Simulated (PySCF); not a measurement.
Match the calculated data to a structure.

All candidates are C2H8F3NSi2.

| technique | computed result |
| --- | --- |
| Dipole | 2.73 D [B3LYP/def2-SVPD] |
| NMR, other nuclei | isotropic shieldings of nuclei other than C and H, by class: 262 (1 N), 313 (3 F), 390 (1 Si), 403 (1 Si) ppm [GIAO PBE0/pcSseg-1] |
| 1H NMR | chemical shifts (computed TMS as zero) by class: 4.64 (3 H), 2.97 (2 H), 2.67 (3 H) ppm [GIAO PBE0/pcSseg-1] |
| 13C NMR | chemical shifts (computed TMS as zero) by class: 43.1 (1 C), 41.6 (1 C) ppm [GIAO PBE0/pcSseg-1] |
| Polarisability | 81.0 au [B3LYP/def2-SVPD] |
| Rotational structure | rotational constants A, B, C: 2.364, 0.840, 0.765 GHz [GFN2-xTB] |
| Triplet | lowest triplet excitation (Tamm–Dancoff): 5.00 eV [TDA B3LYP/def2-SVPD] |

The electronic properties come from PySCF, for the isolated species, density fitting. Levels stand in brackets. The structure is a single GFN2-xTB conformer in the gas phase; no vibrational or solvent corrections. Each NMR value is the plain mean over a class of atoms that symmetry, rotation or inversion makes alike.

Problem. Which candidate is it?
A. `CN([SiH3])C[Si](F)(F)F`
B. `FC(F)(F)CN[SiH2][SiH3]`
C. `N[Si@@H](C[SiH3])C(F)(F)F`

Solution. A. It is `CN([SiH3])C[Si](F)(F)F`. Numbering: `[CH3:1][N:2]([SiH3:3])[CH2:4][Si:5]([F:6])([F:7])[F:8]`. Its formula, C2H8F3NSi2, gives 0 degrees of unsaturation, so no ring and no π bond. 2 carbons fall into 2 classes; from least to most shielded: N-methyl carbon [C1] (43.1 ppm), sp3 carbon bound to nitrogen [C4] (41.6 ppm). Hydrogen classes from least to most shielded: 3 H on an SiH3 silicon, Si3 (4.64 ppm), 2 H on an sp3 carbon bound to nitrogen, C4 (2.97 ppm), 3 H on an N-methyl carbon, C1 (2.67 ppm). The other shieldings belong to: 262 ppm, silicon-bound nitrogen [N2]; 313 ppm, silicon-bound fluorine [F6/F7/F8]; 390 ppm, SiH3 silicon [Si3]; 403 ppm, fluorine-bound silicon [Si5]. The optimised geometry has point group C1 and is an asymmetric top.

The others, at the same levels:
- `N[Si@@H](C[SiH3])C(F)(F)F` fails: its computed 13C shifts are 138.6 (1 C), -8.2 (1 C) ppm, 1H shifts are 5.11 (1 H), 4.06 (3 H), 0.70 (2 H), 0.30 (1 H), 0.05 (1 H) ppm and lowest triplet excitation (Tamm–Dancoff) is 5.93 eV (against 5.00 eV).
- `FC(F)(F)CN[SiH2][SiH3]` fails: its computed 13C shifts are 135.6 (1 C), 54.1 (1 C) ppm, 1H shifts are 5.02 (2 H), 3.41 (2 H), 3.40 (3 H), 0.11 (1 H) ppm and rotational constant A is 3.592 GHz (against 2.364 GHz).

Each candidate is one conformer, not necessarily the lowest. Dipoles, sizes and rotational constants follow the conformer. The torsions of the flexible species, by atom-mapped SMILES:
- `[CH3:1][N:2]([SiH3:3])[CH2:4][Si:5]([F:6])([F:7])[F:8]`: C1–N2–C4–Si5 63°, N2–C4–Si5–F6 157°
- `[NH2:1][Si@@H:2]([CH2:3][SiH3:4])[C:5]([F:6])([F:7])[F:8]`: N1–Si2–C3–Si4 167°, N1–Si2–C5–F6 161°, H–N1–Si2–C3 -155°, H–N1–Si2–C3 59°
- `[F:1][C:2]([F:3])([F:4])[CH2:5][NH:6][SiH2:7][SiH3:8]`: F1–C2–C5–N6 -172°, C2–C5–N6–Si7 -83°, C5–N6–Si7–Si8 -172°

Wall-clock times with 16 atoms in the input: TDDFT PBE0/def2-SVPD, 43 s; PBE0/pcSseg-1 NMR shielding (3 runs), 41 to 66 s each; TDDFT B3LYP/def2-SVPD (2 runs), 90 to 99 s each. They ran on one thread of Arm Neoverse N1 or Arm Neoverse V1. This isn't a like-for-like benchmark. The hosts were shared with other jobs, which can slow a run.
